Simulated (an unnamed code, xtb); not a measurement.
# Relative energy of two isomers of C2H4BI

We compare I, `IB1CC1`, a singlet, with II, `C=CBI`, a singlet. Both are isolated molecules in the gas phase, relaxed with B3LYP-D3(BJ)/def2-SVP; the shapes shown needn't be the lowest conformers.

I (Å):

```
atom    x (Å)    y (Å)    z (Å)
   C   1.7395  -0.0893  -0.9115
   C   0.7952   1.1551  -0.9381
   B   0.3028  -0.1882  -0.4110
   I  -1.2434  -1.3440   0.4124
   H   2.5706  -0.0779  -0.1958
   H   2.0177  -0.5337  -1.8750
   H   0.4616   1.5155  -1.9188
   H   1.0157   1.9720  -0.2402
```

II (Å):

```json
{"atom": "C", "x (Å)": "1.0579", "y (Å)": "0.3382", "z (Å)": "-0.1182"}
{"atom": "C", "x (Å)": "0.4118", "y (Å)": "0.4189", "z (Å)": "-1.2975"}
{"atom": "B", "x (Å)": "0.9132", "y (Å)": "-0.7965", "z (Å)": "0.9123"}
{"atom": "I", "x (Å)": "-0.3893", "y (Å)": "-2.4807", "z (Å)": "0.6094"}
{"atom": "H", "x (Å)": "-0.2931", "y (Å)": "-0.3582", "z (Å)": "-1.6124"}
{"atom": "H", "x (Å)": "1.5155", "y (Å)": "-0.8177", "z (Å)": "1.9507"}
{"atom": "H", "x (Å)": "1.7504", "y (Å)": "1.1524", "z (Å)": "0.1343"}
{"atom": "H", "x (Å)": "0.5600", "y (Å)": "1.2561", "z (Å)": "-1.9879"}
```

Energies in hartree; the thermal terms are from B3LYP-D3(BJ)/def2-SVP harmonic frequencies (ideal gas, rigid rotor, one conformer each, 298.15 K, 1 atm) and include the zero-point energy:

```
                              I           II
E, CCSD(T)/def2-SVP  −399.828316  −399.850579
    E, MP2/def2-SVP  −399.774232  −399.792501
  E, MP2/def2-TZVPP  −400.347539  −400.366558
  zero-point energy     0.055464     0.055262
       H(298 K) − E     0.061348     0.061322
       G(298 K) − E     0.026631     0.025190
```

**Question.** Correct the CCSD(T) difference for the basis set by the MP2 change, then work out ΔE, ΔE₀, ΔH and ΔG for I → II in kJ/mol (1 Eh = 2625.50 kJ/mol) and the equilibrium ratio [II]/[I].

**Answer.** 1. Differences II − I: CCSD(T) −0.022263, MP2 in the small set −0.018269, MP2 in the large set −0.019019 Eh.
2. ΔE = −0.022263 + (−0.019019 − (−0.018269)) = −0.023013 Eh = −60.42 kJ/mol.
3. ΔE₀ = ΔE + ΔZPE = −0.023013 + (−0.000202) Eh = −60.95 kJ/mol.
4. ΔH = ΔE + (−0.000026) Eh = −60.49 kJ/mol.
5. ΔG = ΔE + (−0.001441) Eh = −64.20 kJ/mol, so ΔS = (ΔH − ΔG)/T = +12.5 J/(mol K).
6. kT = 0.9442 mEh, so K = [II]/[I] = exp(−ΔG/kT) = exp(+25.90) ≈ 1.8 × 10^11.

Structure II is favoured at this temperature. An error of 4 kJ/mol in ΔG would change K by a factor of 5. Mirror images and further conformers aren't counted.

As drawn, II has 1 C=C, 1 B–H in place of 1 C–B, 1 C–C, 1 C–H. Structure I has a 3-membered ring, II no ring.

Other levels gave ΔE = −50.5 (GFN2-xTB); −11.5 (HF/STO-3G, GFN2-xTB geometries); −37.2 (r2SCAN-D4/def2-SVP, GFN2-xTB geometries); −58.6 (B3LYP-D3(BJ)/def2-SVP); −69.8 (HF/def2-SVP); −48.0 (MP2/def2-SVP); −58.5 (CCSD(T)/def2-SVP) kJ/mol. The correlated steps freeze 7 core orbitals; the filled d shell of I is correlated, in a basis made for valence electrons. Atoms past krypton carry core potentials in the def2 sets, without spin–orbit terms. Programs: unnamed code, xtb 6.7.1.

Wall times with 8 atoms in the input: unnamed code (12 runs), 0.52 s to 2.4 min each. They ran on one thread of Arm Neoverse V1. Each time covers all that its run computed. The hosts were shared, so the times are rough. The unnamed code was a development build.
